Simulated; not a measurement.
`[CH3][GaH][CH3]` + `C=[N][Al]([NH2])[OH]` → `C=[N][GaH][CH3]` + `[CH3][Al]([NH2])[OH]`  (redistribution)

Program: an electronic-structure code. Geometries: PBE0-D4/def2-TZVP. ΔE: electronic, gas phase. CCSD(T)/CBS is the MP2 limit (def2-TZVPP, def2-QZVPP) plus CCSD(T) − MP2 in def2-TZVPP, frozen cores. Functionals use def2-TZVPP. For Ga outer-core shells are correlated without core-valence functions, which leaves a few kJ/mol of doubt a bond. Scalar relativity is left out up to krypton. Each species was taken in one conformer, which may not be the lowest.

`[CH3][GaH][CH3]`:

Z-matrix (Å, degrees):
```
C
Ga 1 1.971
H 1 1.091 2 112.5
H 1 1.096 2 109.0 3 119.1
H 1 1.092 2 111.5 3 -123.0
C 2 1.971 1 120.1 3 157.3
H 2 1.579 1 120.0 3 -22.6
H 6 1.092 2 111.5 1 33.7
H 6 1.096 2 109.0 1 -84.2
H 6 1.091 2 112.5 1 156.7
```

`C=[N][Al]([NH2])[OH]`:

Z-matrix (Å, degrees):
```
C
N 1 1.242
H 1 1.104 2 123.5
H 1 1.103 2 122.1 3 -179.9
Al 2 1.751 1 164.2 3 0.4
O 5 1.695 2 117.4 1 87.9
N 5 1.764 2 119.7 1 -95.1
H 6 0.954 5 124.1 2 171.9
H 7 1.006 5 125.6 2 -178.7
H 7 1.006 5 124.1 2 0.5
```

`C=[N][GaH][CH3]`:

Z-matrix (Å, degrees):
```
C
Ga 1 1.959
H 1 1.090 2 111.0
H 1 1.092 2 110.5 3 120.9
H 1 1.093 2 110.3 3 -120.6
N 2 1.816 1 116.7 3 -4.0
H 2 1.561 1 128.2 3 -175.8
C 6 1.244 2 156.7 1 93.0
H 8 1.102 6 121.5 2 -179.2
H 8 1.102 6 123.8 2 0.8
```

`[CH3][Al]([NH2])[OH]`:

Z-matrix (Å, degrees):
```
C
Al 1 1.941
H 1 1.094 2 111.0
H 1 1.094 2 110.9 3 -118.4
H 1 1.093 2 112.4 3 120.9
N 2 1.771 1 121.8 3 -125.2
O 2 1.701 1 118.1 3 54.9
H 6 1.007 2 123.8 1 0.2
H 6 1.006 2 126.3 1 -179.7
H 7 0.955 2 124.7 1 179.5
```

| level | ΔE (kcal/mol) |
| --- | --- |
| PBE0-D4 | 3.0 |
| CCSD/def2-TZVPP | 4.0 |

(1) What does CCSD(T)/CBS give? (Estimate.)

Largest T1 diagnostic among the species: 0.015.

Results:

(1) Computed: +3.4 kcal/mol. The listed levels differ from it by -0.4, 0.6 kcal/mol.

From PBE to PBE0 (25 % exact exchange), in def2-TZVPP and without D4, ΔE moves by +1.7 kcal/mol. In def2-TZVPP, CCSD(T) changes the Hartree–Fock value by −2.8 kcal/mol (the triples alone add −0.7 kcal/mol) and MP2 changes it by −2.4 kcal/mol.

CCSD(T)/CBS has its own doubt, a few kJ/mol and more with outer-core shells, so smaller differences from it don't rank the levels.

Wall times of runs on species here (10 atoms): PBE0-D4/def2-TZVPP single point (4 runs), 1.8 to 2.8 s each on 2 to 4 threads; MP2/def2-QZVPP single point (4 runs), 12 to 24 s each on 2 to 4 threads; PBE0-D4/def2-TZVP relaxation (4 runs), 21 to 47 s each on 2 to 4 threads; CCSD(T)/def2-TZVPP single point (4 runs), 32 s to 2.1 min each on 2 to 4 threads; PBE0-D4/def2-TZVP vibrational analysis (2 runs), 84 s to 2.2 min each on 2 threads. They ran on Arm Neoverse V1 or Arm Neoverse V2 (where recorded). Some hosts were shared, so the times are rough. The program was a development build.
